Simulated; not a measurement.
The gradient vanishes at this geometry of Cl5Si2 (point group C2v).

```xyz
7

Cl    -2.4452     1.6477     0.0000
Si    -1.2337     0.0000     0.0000
Cl    -2.4452    -1.6477     0.0000
Si     1.0514     0.0000     0.0000
Cl     3.1396     0.0000     0.0000
Cl     0.9665    -2.1368     0.0000
Cl     0.9665     2.1368     0.0000
```
Charge 0, spin multiplicity 2.

Question: Is this stationary point a minimum or a saddle point for PBE/def2-TZVP, unrestricted? Give the evidence from the Hessian.

Answer: Saddle of order 2, 178i, 74i cm⁻¹. Modes (cm⁻¹): 178i, 74i, 35, 107, 150, 153, 157, 213, 241, 265, 324, 490 (the lowest ones). The lowest imaginary mode moves mainly Si2, Si4. Stepping along it and relaxing lowers the energy by 46.0 kcal/mol: the bonds are kept (that point against this one: Si–Si 2.37 against 2.29 Å; Cl–Si 2.05/2.06/2.07 against 2.05/2.09/2.14 Å; sorted bond angles differing by up to 67°, as the square-planar Si becomes tetrahedral and the three-coordinate Si pyramidal), and the point group is then Cs (minimum). At the final point <S²> = 0.75.
